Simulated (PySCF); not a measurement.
$^{19}$F chemical shifts

- GFN2-xTB structure
- NMR shieldings at PBE0/pcSseg-1/GIAO
- run in PySCF 2.14.0 with density-fitted response routines
- rapidly exchanging positions averaged, single conformer, gas phase, relativity neglected

Shieldings were converted by a linear fit to measured shifts: $^{19}$F: δ = 146.13 − 0.903σ +14.6 on sp3 carbon (rms 6.0 ppm, 223 shifts, 7.0 ppm with the 5 outliers that the fit left out vs CFCl3, solution or neat liquid). Occasional misses reach two or three times the rms, and more in compound classes unlike the fitted ones.

(1) Give the $^{19}$F shifts of `C=N/N=C(/C)C(F)(F)F`, `CCc1ccccc1C(F)(F)F`, `FC(F)(F)C1=NNCC1`.

(2) Order these by $^{19}$F shift, lowest first.
A. C=C/C(=N\N)C(F)(F)F
B. CCP1CC(C(F)(F)F)C1
C. F/C(=C/[SiH3])[Si@@H](Cl)CCl

Results:

(1) 
```json
{"compound": "C=N/N=C(/C)C(F)(F)F", "environment": "fluorine of a CF3 group (×3)", "δ (ppm)": "-65.7"}
{"compound": "CCc1ccccc1C(F)(F)F", "environment": "fluorine of a CF3 group (×3)", "δ (ppm)": "-62.4"}
{"compound": "FC(F)(F)C1=NNCC1", "environment": "fluorine of a CF3 group (×3)", "δ (ppm)": "-68.4"}
```

(2) B (-78.5 ppm, fluorine of a CF3 group), A (-66.3 ppm, fluorine of a CF3 group), C (-55.6 ppm, vinylic fluorine).

Timing: 6 timed runs behind this (PBE0/pcSseg-1 NMR shielding; inputs of 14 to 21 atoms) took 24 s to 1.9 min of wall time each (median 39 s), on one thread of Arm Neoverse V1 or Intel Xeon at 2.5 GHz (where recorded). Some hosts were shared with other jobs.
